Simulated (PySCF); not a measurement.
Gas-phase reaction: (H₂SiO)₃ + 4 C₄H₆ (butadiene) ⇌ 3 CH₃SiH₃ + 2 C₆H₅OH (phenol) + CO

Energies from PySCF (xtb for GFN2), thermal terms from the rigid-rotor harmonic-oscillator model, ideal gas at 1 bar. † marks an energy on the PBE0/def2-TZVP geometry and frequencies; other levels use their own. CCSD(T) freezes the core. 6-31G* has spherical d functions here. All species are closed-shell singlets. B3LYP is the form with VWN-RPA correlation. (H₂SiO)₃: computed as isolated molecules; such fragments, hydroxides, amides, oligomers or adducts are transient or little studied in the gas. CCSD(T) isn't extrapolated to the basis-set limit. The harmonic model lacks anharmonicity and excited electronic states, which grow with temperature; levels with a mode under 35 cm⁻¹ are left out. Internal rotation in C₄H₆ (butadiene), CH₃SiH₃, C₆H₅OH (phenol) is treated as a harmonic vibration of one conformer, which makes the entropy rough. Soft modes under 120 cm⁻¹ make the harmonic entropy rough for (H₂SiO)₃.

ΔH° and ΔS° at 298 K: B3LYP/6-31G* 271 kJ, 125 J/K; B3LYP/def2-TZVP† 354 kJ, 130 J/K; BLYP/def2-TZVP† 346 kJ, 130 J/K; CCSD(T)/def2-SVP† 234 kJ, 130 J/K; GFN2-xTB 540 kJ, 129 J/K; M06-2X/def2-TZVP† 378 kJ, 130 J/K.

Q: With the heat capacities included, give log10 K (1 bar) at 600, 1200, 1400, 1600, 2500 K from B3LYP/6-31G*, B3LYP/def2-TZVP†, BLYP/def2-TZVP†, CCSD(T)/def2-SVP†, GFN2-xTB, M06-2X/def2-TZVP†.

A: 
```json
[
 {"T (K)": "600", "B3LYP/6-31G*": "-17.1", "B3LYP/def2-TZVP†": "-24.0", "BLYP/def2-TZVP†": "-23.2", "CCSD(T)/def2-SVP†": "-13.5", "GFN2-xTB": "-40.3", "M06-2X/def2-TZVP†": "-26.1"},
 {"T (K)": "1200", "B3LYP/6-31G*": "-5.2", "B3LYP/def2-TZVP†": "-8.5", "BLYP/def2-TZVP†": "-8.2", "CCSD(T)/def2-SVP†": "-3.3", "GFN2-xTB": "-17.0", "M06-2X/def2-TZVP†": "-9.6"},
 {"T (K)": "1400", "B3LYP/6-31G*": "-3.6", "B3LYP/def2-TZVP†": "-6.3", "BLYP/def2-TZVP†": "-6.0", "CCSD(T)/def2-SVP†": "-1.8", "GFN2-xTB": "-13.6", "M06-2X/def2-TZVP†": "-7.2"},
 {"T (K)": "1600", "B3LYP/6-31G*": "-2.3", "B3LYP/def2-TZVP†": "-4.7", "BLYP/def2-TZVP†": "-4.4", "CCSD(T)/def2-SVP†": "-0.8", "GFN2-xTB": "-11.1", "M06-2X/def2-TZVP†": "-5.5"},
 {"T (K)": "2500", "B3LYP/6-31G*": "0.8", "B3LYP/def2-TZVP†": "-0.6", "BLYP/def2-TZVP†": "-0.4", "CCSD(T)/def2-SVP†": "1.9", "GFN2-xTB": "-4.9", "M06-2X/def2-TZVP†": "-1.1"}
]
```
